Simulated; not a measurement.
Results of a calculation; reference values are marked as such.
Species: Bk I. Configuration: [Rn] 5f9 7s1.5 7p0.5 (fractional occupations, a model configuration). Level of theory: Dirac Kohn-Sham, PBE, spin-unpolarised, spherical densities, finite nucleus; open shells are shared between the two j in proportion to 2j + 1; Fermi nuclear charge, rms radius 5.82 fm (estimated from 0.836 A^(1/3) + 0.57 fm) (a radial shooting solver on a logarithmic mesh with Libxc functionals).

Spin-orbit splittings of the eigenvalues, e(l+1/2) - e(l-1/2), with zeta = 2 splitting/(2l+1) and mean radii in bohr:

shell  occ.  splitting (eV)  zeta (eV)  <r> j=l-1/2  <r> j=l+1/2
2p        6            4996       3331      0.04177      0.05270
3p        6            1167      778.1       0.1271       0.1467
3d       10           229.4      91.74       0.1260       0.1317
4p        6           312.3      208.2       0.2909       0.3287
4d       10           56.34      22.54       0.3234       0.3344
4f       14           15.33      4.380       0.3190       0.3243
5p        6           78.51      52.34       0.6220       0.7022
5d       10           11.69      4.675       0.7742       0.8021
5f        9           1.455     0.4158        1.223        1.278
6p        6           12.10      8.064        1.491        1.766
7p      0.5          0.5868     0.3912        5.382        6.522

The run behind this needed 0.17 s of wall time on one thread (processor not recorded).
